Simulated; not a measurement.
# Competing steps

Reactants: C₂H₈Si (C[SiH2]C) + HBr (brackets give SMILES or just the links). Saddle points were found for several chosen steps; others may exist. Gas-phase electronic energies, without zero-point energy, by CCSD(T) at an estimated basis limit (MP2 extrapolated from triple and quadruple zeta, plus CCSD(T) − MP2 in triple zeta); the program, def2-TZVPP and QZVPP, frozen cores, on PBE0-D4/def2-TZVP structures. Extrapolation: Hartree–Fock as exp(−7.88 √X), correlation as X^−2.97. No counterpoise correction.

(1) Rank the steps by the energy of their saddle points, lowest first, and give each saddle's height above the lowest. (An estimate is asked for; the value comes from the calculation.)
A. four-centre ligand exchange, to C₂H₇BrSi (C[SiH](C)Br) + H₂ (breaks or loosens Br–H, H–Si; forms Br–Si, H–H)
B. four-centre ligand exchange, to CH₅BrSi ([CH3][SiH2][Br]) + CH₄ (breaks or loosens Br–H, C–Si; forms Br–Si, C–H)

(2) Does the lowest of these saddles lead to the lowest end structure (the products still in contact)? (A judgement: the text doesn't fix the answer.)

The T1 diagnostic stays at or below 0.010. The filled d shells of Br are correlated in sets not built for that, so values that involve them are less sure.

For scale, one of the runs: CCSD(T)/def2-TZVPP, 278 basis functions, launched by `dft run in.yaml --threads 8 --pin off --events-out ev --progress --plain --max-ram 19148MiB`. Hardware: 8 CPU threads of an Arm Neoverse V2, shared host. Wall time 3 min; peak host memory 7.8 GiB.

## Answers

(1) The calculation gives: A (0.000 eV), B (0.173 eV). Heights count from the lowest.

The lowest of these saddles lies at 1.353 eV relative to the separated reactants.

(2) By the calculation: No: the step over a higher saddle ends lower. Relative to the separated reactants, the ends lie at -0.975 (C₂H₇BrSi (C[SiH](C)Br) + H₂); -1.179 (CH₅BrSi ([CH3][SiH2][Br]) + CH₄) eV.
